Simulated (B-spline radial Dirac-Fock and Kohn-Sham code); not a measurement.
What relativity does to the binding energies of Cf⁶⁰⁺

System: Cf⁶⁰⁺, [Kr] 4d2.

Both columns are ΔSCF binding energies of the configuration average from a radial B-spline solver: non-relativistic Hartree-Fock with a point nucleus, and Dirac-Fock with a finite nucleus and the Coulomb interaction alone, averaged over the two j levels with weights 2j+1.

```
shell  Hartree-Fock (eV)  Dirac-Fock (eV)  shift (eV)  shift (%)
   1s           118682.4         139411.4   +20729.00     +17.47
   2s            23850.5          29688.3    +5837.75     +24.48
   2p            23211.5          25269.0    +2057.52      +8.86
   3s             8593.0          10193.4    +1600.41     +18.62
   3p             8289.4           8935.6     +646.18      +7.80
   3d             7737.0           7749.7      +12.79      +0.17
   4s             4224.4           4794.9     +570.52     +13.51
   4p             4072.8           4317.4     +244.60      +6.01
   4d             3836.3           3866.4      +30.09      +0.78
```

Relativity binds 1s, 2s, 2p, 3s, 3p, 3d, 4s, 4p, 4d more strongly, among those listed most of all 2s in relative terms.

Values without a named source are computed, but for edge energies of neutral atoms, which are taken from tables.
